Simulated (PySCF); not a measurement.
BBr2, charge +1, singlet, geometry from GFN2-xTB (a state made from the parent by changing its charge); PySCF with HF/6-31G, IEF-PCM(water).

A correct input:

PySCF was given this input:
```python
from pyscf import gto, scf, solvent

mol = gto.M(
    atom='''
Br   -0.000000   -0.000000   -1.740854
B     0.000000    0.000000    0.000000
Br    0.000000    0.000000    1.740854
''',
    basis='6-31g',
    charge=1,
    spin=0,
    verbose=4,
)

mf = scf.RHF(mol)
mf = mf.PCM()
mf.with_solvent.method = 'IEF-PCM'
mf.with_solvent.eps = 78.3553
mf.kernel()
```

It converges to -5168.57773 Eh.

Edit:
```diff
 mf = mf.PCM()
-mf.with_solvent.method = 'IEF-PCM'
+mf.with_solvent.method = 'IEFPCM-SMD'
 mf.with_solvent.eps = 78.3553
```

Q: What does the program do after this edit?

A: The model's name is misspelt. The program stops before any SCF cycle: `RuntimeError: Unknown implicit solvent model: IEFPCM-SMD`.

Edit:
```diff
 mf.with_solvent.method = 'IEF-PCM'
-mf.with_solvent.eps = 78.3553
+mf.with_solvent.eps = 1.78
 mf.kernel()
```

Q: Predict the outcome of the edited job.

A: The optical dielectric constant of water was typed for the static one. The run ends without an error, but with the wrong result: -5168.52437 Eh against -5168.57773 Eh for the correct input (33.48 kcal/mol).
